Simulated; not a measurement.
Mt, 109 electrons, occupied as [Rn] 5f14 6d7 7s2 (a chosen configuration; the ground configuration is not known). Calculated with a radial shooting solver on a logarithmic mesh with Libxc functionals: Dirac Kohn-Sham, XLYP, spin-unpolarised, spherical densities, point nucleus; open shells fill j = l - 1/2 first.

Spin-orbit splittings of the eigenvalues, e(l+1/2) - e(l-1/2), with zeta = 2 splitting/(2l+1) and mean radii in bohr:

shell  occ.  splitting (eV)  zeta (eV)  <r> j=l-1/2  <r> j=l+1/2
2p        6            9340       6227      0.03314      0.04605
3p        6            2245       1497       0.1037       0.1268
3d       10           394.7      157.9       0.1082       0.1145
4p        6           632.5      421.6       0.2362       0.2786
4d       10           104.5      41.79       0.2704       0.2818
4f       14           30.37      8.678       0.2616       0.2669
5p        6           176.8      117.9       0.4881       0.5732
5d       10           25.25      10.10       0.6110       0.6373
5f       14           4.907      1.402       0.7686       0.7883
6p        6           33.56      22.38        1.081        1.331
6d        7           2.164     0.8655        1.906        2.104

Time and hardware: the calculation behind this took 0.25 s (wall time) on one thread (processor not recorded).
